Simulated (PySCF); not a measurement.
C4H14GaN.
Atom-mapped SMILES: `[CH3:1][CH2:2][N+:3]([CH3:4])([CH3:5])[GaH3-:6]` (hydrogens: H7, H8, H9 on C1; H10, H11 on C2; H12, H13, H14 on C4; H15, H16, H17 on C5; H18, H19, H20 on Ga6)

Computed by this run: PySCF 2.14.0, PBE0-D3(BJ)/def2-SVP geometry optimisation, gas phase; density fitting, grid level 1; the optimiser is geomeTRIC in internal coordinates, started from a GFN2-xTB structure.

Step 0: E = -58219.6443 eV
```
atom  x, y, z in Å  |  force x, y, z in eV/Å
C1      2.0530   -0.3582    0.2099   -0.477  -0.205  -0.196
C2      0.7229   -1.0188   -0.1130    0.672   0.438  -0.062
N3     -0.4189   -0.1066    0.0305   -0.331  -0.475   0.206
C4     -1.5967   -0.7334   -0.5649   -0.069   0.124  -0.148
C5     -0.6900    0.1953    1.4310    0.028   0.225   0.011
Ga6    -0.1559    1.6998   -0.9704    0.027   0.363  -0.226
H7      2.8633   -1.0442   -0.0262    0.322  -0.250  -0.059
H8      2.1676    0.5420   -0.3994    0.171   0.159  -0.050
H9      2.1323   -0.0880    1.2605    0.088   0.138   0.377
H10     0.5675   -1.9073    0.5166   -0.138  -0.188   0.068
H11     0.7450   -1.3373   -1.1602   -0.072  -0.117  -0.154
H12    -2.4679   -0.0976   -0.4025   -0.199   0.125   0.023
H13    -1.7846   -1.7227   -0.1341   -0.010  -0.278   0.151
H14    -1.4448   -0.8293   -1.6427    0.007  -0.073  -0.213
H15     0.1810    0.6703    1.8805    0.196   0.098   0.154
H16    -1.5189    0.9053    1.4814   -0.175   0.117   0.071
H17    -0.9488   -0.7075    1.9949   -0.066  -0.275   0.130
H18     0.4547    1.2169   -2.2919    0.348  -0.364  -0.670
H19     0.7405    2.5355   -0.0495    0.497   0.316   0.550
H20    -1.6061    2.1964   -1.0535   -0.818   0.123   0.038
```

Question: Estimate the geometry and energy of step 1. (The exact step hangs on the optimiser's Hessian estimate; all steps are aligned on step 0, rigid shifts and turns removed.)

Answer: E = -58219.4307 eV, largest force 1.327 eV/Å
```
atom  x, y, z in Å  |  force x, y, z in eV/Å
C1      2.0610   -0.3839    0.2408   -0.026  -0.103   0.077
C2      0.7374   -1.0241   -0.1187   -0.122   0.033   0.036
N3     -0.4384   -0.1553    0.0583    0.179   0.711  -0.359
C4     -1.6135   -0.7682   -0.5489    0.048   0.014   0.041
C5     -0.6902    0.1744    1.4563    0.028  -0.028  -0.074
Ga6    -0.1655    1.8840   -1.0946    0.024  -0.359   0.197
H7      2.8780   -1.0789   -0.0039   -0.008   0.019   0.012
H8      2.2131    0.5422   -0.3261    0.063   0.065  -0.058
H9      2.1397   -0.1444    1.3110    0.005  -0.010   0.011
H10     0.5793   -1.9519    0.4727    0.022   0.025  -0.079
H11     0.7494   -1.3094   -1.1808    0.024  -0.040  -0.015
H12    -2.4800   -0.1123   -0.4003   -0.068  -0.026  -0.003
H13    -1.8211   -1.7619   -0.1077   -0.025   0.009  -0.008
H14    -1.4488   -0.8780   -1.6286   -0.019  -0.060  -0.049
H15     0.1861    0.6715    1.8876    0.017   0.001   0.054
H16    -1.5346    0.8733    1.5114   -0.055   0.010   0.054
H17    -0.9284   -0.7321    2.0457    0.010   0.021   0.018
H18     0.5151    1.1769   -2.4926   -0.551   0.604   1.046
H19     0.8725    2.6848   -0.0061   -0.819  -0.577  -0.867
H20    -1.8163    2.3038   -1.0785    1.273  -0.309  -0.035
```

The energy changes by +0.2136 eV. The first-order estimate −F·Δx gives -0.6771 eV and the mean of the old and new forces, exact on a quadratic surface, +0.1259 eV. The step makes an angle of 49° with the force vector and moves no atom by more than 0.237 Å. The energy falls at the start of this step and ends higher, so the step passed the lowest point of its straight line.

What follows is the cost of the whole optimisation. Hardware: one thread, Intel Xeon Platinum 8259CL at 2.50 GHz (x86_64) (shared host). Cost: 3.4 min wall, 0.81 GiB resident at most.
